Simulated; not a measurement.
Nudged elastic band run: AlBH6O3

The input (input.yaml):

```yaml
crystal:
  periodic: [false, false, false]
  atoms:
    - { symbol: B, position_ang: [0.029681, -0.227461, -0.416489] }
    - { symbol: H, position_ang: [0.228837, -1.307111, -0.893098] }
    - { symbol: O, position_ang: [1.055226, 0.402198, 0.268742] }
    - { symbol: H, position_ang: [1.871055, -0.078979, 0.311854] }
    - { symbol: O, position_ang: [-1.112876, 0.443576, -0.518805] }
    - { symbol: H, position_ang: [-1.809627, 0.003042, -0.97792] }
    - { symbol: O, position_ang: [-0.346835, 0.927181, 2.71212] }
    - { symbol: Al, position_ang: [0.917457, 1.712385, 1.849554] }
    - { symbol: H, position_ang: [2.389587, 1.37255, 2.35495] }
    - { symbol: H, position_ang: [0.61518, 3.117151, 1.173997] }
    - { symbol: H, position_ang: [-1.246087, 1.203167, 2.726095] }
basis:
  gaussian: { orbitals: def2-SVP }
hamiltonian:
  xc: hf
neb:
  order_check: false
  images: 9
  f_tol: 0.05
  max_iterations: 60
  final_atoms:
    - { symbol: B, position_ang: [0.61217213, 0.72215671, -0.07153577] }
    - { symbol: H, position_ang: [-2.42669257, -1.88396372, 1.90168703] }
    - { symbol: O, position_ang: [1.61735771, 0.35113564, -0.91725711] }
    - { symbol: H, position_ang: [1.37890048, -0.20412717, -1.63937435] }
    - { symbol: O, position_ang: [-0.68259331, 0.32203973, -0.25280415] }
    - { symbol: H, position_ang: [-0.85573679, -0.22531673, -0.99945964] }
    - { symbol: O, position_ang: [0.90231271, 1.50674813, 0.97113436] }
    - { symbol: Al, position_ang: [1.26459521, 2.48060358, 2.29555938] }
    - { symbol: H, position_ang: [1.64071327, 1.79124734, 3.65670428] }
    - { symbol: H, position_ang: [1.21527255, 4.04372889, 2.11543301] }
    - { symbol: H, position_ang: [-2.0747034, -1.33655339, 1.53091296] }
  initial_path:
    images:
      - { positions_ang: [[0.029681, -0.227461, -0.416489], [0.228837, -1.307111, -0.893098], [1.055226, 0.402198, 0.268742], [1.871055, -0.078979, 0.311854], [-1.112876, 0.443576, -0.518805], [-1.809627, 0.003042, -0.97792], [-0.346835, 0.927181, 2.71212], [0.917457, 1.712385, 1.849554], [2.389587, 1.37255, 2.35495], [0.61518, 3.117151, 1.173997], [-1.246087, 1.203167, 2.726095]] }
      - { positions_ang: [[0.02402687, -0.1651911, -0.34658041], [0.19877489, -1.06542799, -0.42242917], [1.08090574, 0.37075864, 0.05133502], [1.80282319, -0.19535348, 0.02942783], [-1.14058286, 0.37285026, -0.55781851], [-1.78773299, -0.15879458, -0.89995535], [-0.27527937, 1.06796411, 2.30195041], [0.8722042, 1.77008159, 1.932459], [2.17118928, 1.2697572, 2.51126772], [0.62830937, 3.18715537, 1.49847202], [-0.98304031, 1.11389899, 2.49287145]] }
      - { positions_ang: [[0.01837274, -0.10292119, -0.27667182], [0.16871278, -0.82374498, 0.04823966], [1.10658548, 0.33931928, -0.16607197], [1.73459139, -0.31172796, -0.25299835], [-1.16828972, 0.30212453, -0.59683202], [-1.76583899, -0.32063116, -0.82199071], [-0.20372374, 1.20874722, 1.89178082], [0.82695141, 1.82777817, 2.015364], [1.95279156, 1.16696439, 2.66758543], [0.64143873, 3.25715973, 1.82294705], [-0.71999363, 1.02463097, 2.25964789]] }
      - { positions_ang: [[0.01271861, -0.04065129, -0.20676323], [0.13865066, -0.58206196, 0.51890849], [1.13226522, 0.30787992, -0.38347895], [1.66635958, -0.42810244, -0.53542452], [-1.19599659, 0.23139879, -0.63584553], [-1.74394498, -0.48246775, -0.74402606], [-0.13216811, 1.34953033, 1.48161123], [0.78169861, 1.88547476, 2.09826901], [1.73439384, 1.06417159, 2.82390315], [0.6545681, 3.3271641, 2.14742207], [-0.45694694, 0.93536296, 2.02642434]] }
      - { positions_ang: [[0.00706448, 0.02161861, -0.13685464], [0.10858855, -0.34037895, 0.98957732], [1.15794496, 0.27644056, -0.60088593], [1.59812777, -0.54447692, -0.81785069], [-1.22370345, 0.16067305, -0.67485905], [-1.72205098, -0.64430433, -0.66606141], [-0.06061248, 1.49031345, 1.07144164], [0.73644581, 1.94317134, 2.18117401], [1.51599612, 0.96137878, 2.98022087], [0.66769746, 3.39716847, 2.47189709], [-0.19390025, 0.84609494, 1.79320079]] }
      - { positions_ang: [[0.00141034, 0.08388852, -0.06694605], [0.07852644, -0.09869594, 1.46024616], [1.18362471, 0.24500119, -0.81829292], [1.52989597, -0.6608514, -1.10027687], [-1.25141031, 0.08994732, -0.71387256], [-1.70015697, -0.80614091, -0.58809676], [0.01094315, 1.63109656, 0.66127205], [0.69119301, 2.00086793, 2.26407901], [1.2975984, 0.85858598, 3.13653859], [0.68082683, 3.46717283, 2.79637212], [0.06914643, 0.75682693, 1.55997723]] }
      - { positions_ang: [[0.1235627, 0.21154215, -0.06786399], [-0.42251736, -0.4557495, 1.54853433], [1.27037131, 0.26622808, -0.83808576], [1.49969687, -0.56950655, -1.20809636], [-1.13764691, 0.1363658, -0.62165888], [-1.53127293, -0.68997607, -0.67036934], [0.18921706, 1.60622687, 0.72324451], [0.80587345, 2.09681506, 2.27037509], [1.36622137, 1.04511825, 3.24057172], [0.78771597, 3.58248404, 2.66018429], [-0.35962353, 0.33815086, 1.55416438]] }
      - { positions_ang: [[0.24571506, 0.33919579, -0.06878193], [-0.92356116, -0.81280305, 1.63682251], [1.35711791, 0.28745497, -0.85787859], [1.46949777, -0.47816171, -1.31591586], [-1.02388351, 0.18278428, -0.52944519], [-1.3623889, -0.57381124, -0.75264192], [0.36749097, 1.58135719, 0.78521697], [0.92055389, 2.19276219, 2.27667116], [1.43484435, 1.23165052, 3.34460486], [0.89460512, 3.69779526, 2.52399647], [-0.7883935, -0.0805252, 1.54835152]] }
      - { positions_ang: [[0.36786742, 0.46684943, -0.06969988], [-1.42460497, -1.16985661, 1.72511068], [1.44386451, 0.30868186, -0.87767143], [1.43929868, -0.38681686, -1.42373536], [-0.91012011, 0.22920277, -0.43723151], [-1.19350486, -0.4576464, -0.83491449], [0.54576488, 1.5564875, 0.84718943], [1.03523433, 2.28870932, 2.28296723], [1.50346732, 1.41818279, 3.448638], [1.00149426, 3.81310647, 2.38780865], [-1.21716347, -0.49920126, 1.54253867]] }
      - { positions_ang: [[0.49001978, 0.59450307, -0.07061782], [-1.92564877, -1.52691017, 1.81339885], [1.53061111, 0.32990875, -0.89746427], [1.40909958, -0.29547201, -1.53155485], [-0.79635671, 0.27562125, -0.34501783], [-1.02462083, -0.34148157, -0.91718707], [0.7240388, 1.53161781, 0.9091619], [1.14991477, 2.38465645, 2.28926331], [1.5720903, 1.60471506, 3.55267114], [1.1083834, 3.92841768, 2.25162083], [-1.64593343, -0.91787733, 1.53672581]] }
      - { positions_ang: [[0.61217213, 0.72215671, -0.07153577], [-2.42669257, -1.88396372, 1.90168703], [1.61735771, 0.35113564, -0.91725711], [1.37890048, -0.20412717, -1.63937435], [-0.68259331, 0.32203973, -0.25280415], [-0.85573679, -0.22531673, -0.99945964], [0.90231271, 1.50674813, 0.97113436], [1.26459521, 2.48060358, 2.29555938], [1.64071327, 1.79124734, 3.65670428], [1.21527255, 4.04372889, 2.11543301], [-2.0747034, -1.33655339, 1.53091296]] }
```

Run as:

```bash
$ dft run input.yaml --threads 2 --pin off --max-ram 3072MiB --backend cpu --events-out ev --progress --plain --runs-dir out
```

Output, in part (warnings, iteration lines):

```
NEB end point (image 0): max|allowed force component| = 3.820e-2 eV/Å (the criterion of neb.relax_end_points is 1.000e-2)
NEB end point (image 10): max|allowed force component| = 4.627e-2 eV/Å (the criterion of neb.relax_end_points is 1.000e-2)
NEB iter   1: max|band force component| = 4.716e1 eV/Å  barrier→ = 22.3585 eV  barrier← = 22.7389 eV  Δτ_max = 0.2000 Å  (390 SCF iters)
NEB iter   2: max|band force component| = 2.385e1 eV/Å  barrier→ = 7.4403 eV  barrier← = 7.8207 eV  Δτ_max = 0.2000 Å  (330 SCF iters)
NEB iter   3: max|band force component| = 1.221e1 eV/Å  barrier→ = 3.5143 eV  barrier← = 3.8947 eV  Δτ_max = 0.2000 Å  (312 SCF iters)
NEB iter   4: max|band force component| = 5.178e0 eV/Å  barrier→ = 3.1033 eV  barrier← = 3.4837 eV  Δτ_max = 0.2000 Å  (297 SCF iters)
NEB iter   5: max|band force component| = 2.161e0 eV/Å  barrier→ = 2.6597 eV  barrier← = 3.0401 eV  Δτ_max = 0.2000 Å  (291 SCF iters)
NEB iter   6: max|band force component| = 1.390e0 eV/Å  barrier→ = 2.2326 eV  barrier← = 2.6130 eV  Δτ_max = 0.1996 Å  (303 SCF iters)
NEB iter   7: max|band force component| = 1.294e0 eV/Å  barrier→ = 1.9374 eV  barrier← = 2.3178 eV  Δτ_max = 0.2000 Å  (300 SCF iters)
NEB iter   8: max|band force component| = 2.087e0 eV/Å  barrier→ = 1.6260 eV  barrier← = 2.0064 eV  Δτ_max = 0.1004 Å  (300 SCF iters)
NEB iter   9: max|band force component| = 1.190e0 eV/Å  barrier→ = 1.3960 eV  barrier← = 1.7764 eV  Δτ_max = 0.1006 Å  (295 SCF iters)
NEB iter  10: max|band force component| = 8.339e-1 eV/Å  barrier→ = 1.2179 eV  barrier← = 1.5983 eV  Δτ_max = 0.1011 Å  (294 SCF iters)
NEB iter  11: max|band force component| = 6.684e-1 eV/Å  barrier→ = 1.0270 eV  barrier← = 1.4074 eV  Δτ_max = 0.1019 Å  (293 SCF iters)
NEB iter  12: max|band force component| = 5.653e-1 eV/Å  barrier→ = 0.9213 eV  barrier← = 1.3016 eV  Δτ_max = 0.1003 Å  (297 SCF iters)
NEB iter  13: max|band force component| = 6.680e-1 eV/Å  barrier→ = 0.8644 eV  barrier← = 1.2448 eV  CI = image 5  Δτ_max = 0.1006 Å  (290 SCF iters)
NEB iter  14: max|band force component| = 2.875e0 eV/Å  barrier→ = 1.2133 eV  barrier← = 1.5937 eV  CI = image 5  Δτ_max = 0.0503 Å  (293 SCF iters)
NEB iter  15: max|band force component| = 3.158e0 eV/Å  barrier→ = 1.3359 eV  barrier← = 1.7163 eV  CI = image 5  Δτ_max = 0.1031 Å  (298 SCF iters)
NEB iter  16: max|band force component| = 3.355e0 eV/Å  barrier→ = 1.5399 eV  barrier← = 1.9203 eV  CI = image 5  Δτ_max = 0.2000 Å  (296 SCF iters)
NEB iter  17: max|band force component| = 5.023e0 eV/Å  barrier→ = 2.1281 eV  barrier← = 2.5085 eV  CI = image 5  Δτ_max = 0.2000 Å  (305 SCF iters)
NEB iter  18: max|band force component| = 4.992e0 eV/Å  barrier→ = 2.9703 eV  barrier← = 3.3507 eV  CI = image 5  Δτ_max = 0.2000 Å  (296 SCF iters)
NEB iter  19: max|band force component| = 2.274e0 eV/Å  barrier→ = 2.8403 eV  barrier← = 3.2207 eV  CI = image 5  Δτ_max = 0.1979 Å  (297 SCF iters)
NEB iter  20: max|band force component| = 2.095e0 eV/Å  barrier→ = 2.5661 eV  barrier← = 2.9465 eV  CI = image 5  Δτ_max = 0.2000 Å  (297 SCF iters)
NEB iter  21: max|band force component| = 8.359e-1 eV/Å  barrier→ = 2.4667 eV  barrier← = 2.8471 eV  CI = image 5  Δτ_max = 0.2000 Å  (290 SCF iters)
NEB iter  22: max|band force component| = 7.778e-1 eV/Å  barrier→ = 2.4270 eV  barrier← = 2.8074 eV  CI = image 5  Δτ_max = 0.2000 Å  (292 SCF iters)
NEB iter  23: max|band force component| = 1.286e0 eV/Å  barrier→ = 2.4062 eV  barrier← = 2.7866 eV  CI = image 5  Δτ_max = 0.1006 Å  (296 SCF iters)
NEB iter  24: max|band force component| = 8.183e-1 eV/Å  barrier→ = 2.3721 eV  barrier← = 2.7525 eV  CI = image 5  Δτ_max = 0.2000 Å  (291 SCF iters)
NEB iter  25: max|band force component| = 1.148e0 eV/Å  barrier→ = 2.2887 eV  barrier← = 2.6691 eV  CI = image 5  Δτ_max = 0.2000 Å  (289 SCF iters)
NEB iter  26: max|band force component| = 1.815e0 eV/Å  barrier→ = 2.1387 eV  barrier← = 2.5190 eV  CI = image 5  Δτ_max = 0.2000 Å  (290 SCF iters)
NEB iter  27: max|band force component| = 2.498e0 eV/Å  barrier→ = 1.9816 eV  barrier← = 2.3620 eV  CI = image 5  Δτ_max = 0.2000 Å  (295 SCF iters)
NEB iter  28: max|band force component| = 2.482e0 eV/Å  barrier→ = 1.9662 eV  barrier← = 2.3466 eV  CI = image 5  Δτ_max = 0.2000 Å  (297 SCF iters)
NEB iter  29: max|band force component| = 1.350e0 eV/Å  barrier→ = 1.9332 eV  barrier← = 2.3135 eV  CI = image 5  Δτ_max = 0.2000 Å  (292 SCF iters)
NEB iter  30: max|band force component| = 1.496e0 eV/Å  barrier→ = 1.9227 eV  barrier← = 2.3031 eV  CI = image 5  Δτ_max = 0.1016 Å  (292 SCF iters)
NEB iter  31: max|band force component| = 1.006e0 eV/Å  barrier→ = 1.9104 eV  barrier← = 2.2908 eV  CI = image 5  Δτ_max = 0.1024 Å  (294 SCF iters)
NEB iter  32: max|band force component| = 5.158e-1 eV/Å  barrier→ = 1.9070 eV  barrier← = 2.2874 eV  CI = image 5  Δτ_max = 0.1015 Å  (289 SCF iters)
NEB iter  33: max|band force component| = 4.746e-1 eV/Å  barrier→ = 1.9056 eV  barrier← = 2.2860 eV  CI = image 5  Δτ_max = 0.1009 Å  (296 SCF iters)
NEB iter  34: max|band force component| = 4.654e-1 eV/Å  barrier→ = 1.9050 eV  barrier← = 2.2853 eV  CI = image 5  Δτ_max = 0.1014 Å  (298 SCF iters)
NEB iter  35: max|band force component| = 8.568e-1 eV/Å  barrier→ = 1.9047 eV  barrier← = 2.2850 eV  CI = image 5  Δτ_max = 0.0503 Å  (296 SCF iters)
NEB iter  36: max|band force component| = 5.331e-1 eV/Å  barrier→ = 1.9046 eV  barrier← = 2.2850 eV  CI = image 5  Δτ_max = 0.1009 Å  (301 SCF iters)
NEB iter  37: max|band force component| = 8.520e-1 eV/Å  barrier→ = 1.9045 eV  barrier← = 2.2849 eV  CI = image 5  Δτ_max = 0.1005 Å  (294 SCF iters)
NEB iter  38: max|band force component| = 5.094e-1 eV/Å  barrier→ = 1.9045 eV  barrier← = 2.2849 eV  CI = image 5  Δτ_max = 0.1006 Å  (295 SCF iters)
NEB iter  39: max|band force component| = 8.542e-1 eV/Å  barrier→ = 1.9045 eV  barrier← = 2.2848 eV  CI = image 5  Δτ_max = 0.0505 Å  (298 SCF iters)
NEB iter  40: max|band force component| = 3.869e-1 eV/Å  barrier→ = 1.9045 eV  barrier← = 2.2848 eV  CI = image 5  Δτ_max = 0.1026 Å  (300 SCF iters)
NEB iter  41: max|band force component| = 5.081e-1 eV/Å  barrier→ = 1.9045 eV  barrier← = 2.2848 eV  CI = image 5  Δτ_max = 0.0509 Å  (299 SCF iters)
NEB iter  42: max|band force component| = 3.724e-1 eV/Å  barrier→ = 1.9044 eV  barrier← = 2.2848 eV  CI = image 5  Δτ_max = 0.0508 Å  (299 SCF iters)
NEB iter  43: max|band force component| = 4.460e-1 eV/Å  barrier→ = 1.9044 eV  barrier← = 2.2848 eV  CI = image 5  Δτ_max = 0.1029 Å  (302 SCF iters)
NEB iter  44: max|band force component| = 5.156e-1 eV/Å  barrier→ = 1.9044 eV  barrier← = 2.2848 eV  CI = image 5  Δτ_max = 0.2000 Å  (300 SCF iters)
NEB iter  45: max|band force component| = 4.914e-1 eV/Å  barrier→ = 1.9044 eV  barrier← = 2.2848 eV  CI = image 5  Δτ_max = 0.2000 Å  (298 SCF iters)
NEB iter  46: max|band force component| = 5.729e-1 eV/Å  barrier→ = 1.9044 eV  barrier← = 2.2848 eV  CI = image 5  Δτ_max = 0.1029 Å  (293 SCF iters)
NEB iter  47: max|band force component| = 4.757e-1 eV/Å  barrier→ = 1.9044 eV  barrier← = 2.2848 eV  CI = image 5  Δτ_max = 0.0999 Å  (298 SCF iters)
NEB iter  48: max|band force component| = 4.606e-1 eV/Å  barrier→ = 1.9044 eV  barrier← = 2.2848 eV  CI = image 5  Δτ_max = 0.2000 Å  (300 SCF iters)
NEB iter  49: max|band force component| = 7.278e-1 eV/Å  barrier→ = 1.9044 eV  barrier← = 2.2848 eV  CI = image 5  Δτ_max = 0.1014 Å  (299 SCF iters)
NEB iter  50: max|band force component| = 1.365e0 eV/Å  barrier→ = 1.9044 eV  barrier← = 2.2848 eV  CI = image 5  Δτ_max = 0.0503 Å  (296 SCF iters)
NEB iter  51: max|band force component| = 4.745e-1 eV/Å  barrier→ = 1.9044 eV  barrier← = 2.2848 eV  CI = image 5  Δτ_max = 0.1008 Å  (298 SCF iters)
NEB iter  52: max|band force component| = 3.116e-1 eV/Å  barrier→ = 1.9044 eV  barrier← = 2.2848 eV  CI = image 5  Δτ_max = 0.1001 Å  (298 SCF iters)
NEB iter  53: max|band force component| = 3.268e-1 eV/Å  barrier→ = 1.9044 eV  barrier← = 2.2848 eV  CI = image 5  Δτ_max = 0.0501 Å  (300 SCF iters)
NEB iter  54: max|band force component| = 2.881e-1 eV/Å  barrier→ = 1.9044 eV  barrier← = 2.2848 eV  CI = image 5  Δτ_max = 0.0502 Å  (302 SCF iters)
NEB iter  55: max|band force component| = 2.213e-1 eV/Å  barrier→ = 1.9044 eV  barrier← = 2.2848 eV  CI = image 5  Δτ_max = 0.0503 Å  (299 SCF iters)
NEB iter  56: max|band force component| = 1.984e-1 eV/Å  barrier→ = 1.9044 eV  barrier← = 2.2848 eV  CI = image 5  Δτ_max = 0.0502 Å  (300 SCF iters)
NEB iter  57: max|band force component| = 1.955e-1 eV/Å  barrier→ = 1.9044 eV  barrier← = 2.2848 eV  CI = image 5  Δτ_max = 0.0503 Å  (301 SCF iters)
NEB iter  58: max|band force component| = 3.745e-1 eV/Å  barrier→ = 1.9044 eV  barrier← = 2.2848 eV  CI = image 5  Δτ_max = 0.0251 Å  (299 SCF iters)
NEB iter  59: max|band force component| = 1.531e-1 eV/Å  barrier→ = 1.9044 eV  barrier← = 2.2848 eV  CI = image 5  Δτ_max = 0.0500 Å  (303 SCF iters)
NEB iter  60: max|band force component| = 1.228e-1 eV/Å  barrier→ = 1.9044 eV  barrier← = 2.2848 eV  CI = image 5  Δτ_max = 0.1008 Å  (301 SCF iters)
Error: NEB band did not converge after 60 iterations: max|band force component| = 1.23e-1 eV/Å (threshold 5.0e-2); raise `neb.max_iterations` in a new run, which can start from the last band evaluated (`neb.initial_path`, with `crystal.atoms` and `neb.final_atoms` set to its first and last images), …
```

It did not converge within its limit. The band didn't meet its force threshold, so its energies are provisional: the largest band force was still 0.12 eV/Å, and over the last iterations the top stayed at 1.90 eV. Neighbouring images lie up to 2.0 Å apart, so the band is torn or far too coarse. Inner images lie below an end point, which means an intermediate or an end that isn't the lowest structure nearby. The orbitals stay closed-shell, which can raise the energy where a bond breaks towards radicals; this wasn't checked here.

Final band (atoms are numbered from 1 in the order of the input):

| image | path coordinate (Å) | energy (eV) | B1–H2 (Å) | O3–Al8 (Å) | O7–H11 (Å) |
| --- | --- | --- | --- | --- | --- |
| 0 | 0.00 | 0.00 | 1.20 | 2.06 | 0.94 |
| 1 | 1.18 | 0.02 | 1.19 | 2.03 | 0.94 |
| 2 | 2.35 | -0.25 | 1.21 | 1.87 | 0.94 |
| 3 | 3.53 | -0.33 | 1.21 | 1.86 | 0.95 |
| 4 | 4.72 | -0.31 | 1.21 | 1.87 | 0.94 |
| 5 | 5.91 | 1.90 | 1.45 | 1.98 | 1.25 |
| 6 | 7.93 | -0.65 | 3.29 | 2.04 | 2.90 |
| 7 | 9.95 | -0.26 | 3.14 | 2.02 | 3.37 |
| 8 | 11.97 | -0.29 | 3.52 | 2.48 | 4.29 |
| 9 | 14.01 | -0.35 | 3.79 | 3.56 | 3.68 |
| 10 | 16.05 | -0.38 | 4.46 | 3.87 | 4.15 |

The run took 7.7 min on 2 threads of Arm Neoverse V2 (shared host), peak memory 0.23 GiB.
